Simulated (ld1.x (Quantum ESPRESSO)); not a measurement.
## What one change does to a pseudopotential (polonium, TM semilocal)

ld1.x (Quantum ESPRESSO) 7.5 input, shortened:

```
&input
   title='Po', zed=84., rel=1, dft='PZ', iswitch=3,
   config='[Xe] 4f14 5d10 6s2 6p4 6d-2'
 /
 &inputp
   pseudotype=1, tm=.true., lloc=1,
   nlcc=.false.
 /
3
6S  1  0   2.00   0.00  1.95  1.95  0.0
6D  3  2  -2.00   0.40  1.70  1.70  0.0
6P  2  1   4.00   0.00  2.20  2.20  0.0
 &test
   configts(1)='6s2 6p4'
 /
```

Change: core correction a·sin(br)/r model core inside 1.52 bohr.

Cutoffs: the cutoffs (Ry, on a coarse ladder) from which the occupation-weighted sum of valence levels, in a spherical-Bessel basis at the reference potential, stays within 10 and 1 mRy of its value at 400 Ry; they do not see the model core or the augmentation charge, which bear on the density cutoff. Errors are all-electron minus pseudo energies relative to the spin-unpolarised reference configuration.

What does the change do?

The potential gets neither clearly harder nor softer (30 Ry and 50 Ry → 30 Ry and 50 Ry); of the 9 tests that both files solve, the error grows in 7 and shrinks in 2 by more than 15 % and 0.3 meV (median size 55.0 → 48.0 meV); neither file shows a bound ghost. A semilocal file is local in each channel, so a ghost entry of none says nothing of the separable form that plane-wave codes build from it. A model core, the more so a compact one, raises the density cutoff, which this test does not measure.

```csv
quantity,base,changed
"cutoff, loose",30 Ry,30 Ry
"cutoff, tight",50 Ry,50 Ry
bound ghosts,none,none
"error for 6s2 6p3, meV [ΔE 9.43 eV]",+0.7,-9.3
"error for 6s2 6p2, meV [ΔE 26.72 eV]",+17,-49
"error for 6s2 6p1, meV [ΔE 52.59 eV]",+72,-158
"error for 6s1 6p4, meV [ΔE 21.68 eV]",+7.4,-48
"error for 6s0 6p6, meV [ΔE 23.47 eV]",+55,-96
"error for 6s2 6p0, meV [ΔE 87.61 eV]",+223,-404
"error for 6s2 6p3.5, meV [ΔE 3.79 eV]",-0.6,-2.5
"error for 6s2 6p4 (spin-polarised), meV [ΔE -0.44 eV]",+87,+0.9
"error for 6s2 6p3 (spin-polarised), meV [ΔE 8.22 eV]",+280,-11
s: phases at 2.40 bohr within 0.05 rad from the reference energy up to (Ry; the scan ends near 5),2.8,2.8
p: phases at 2.40 bohr within 0.05 rad from the reference energy up to (Ry; the scan ends near 5),3.9,3.9
d: phases at 2.40 bohr within 0.05 rad from the reference energy up to (Ry; the scan ends near 5),0.7,0.7
```

Of two timed runs behind this, the shorter took 1.9 s of wall time and the longer 2 s, on one thread (processor not recorded).
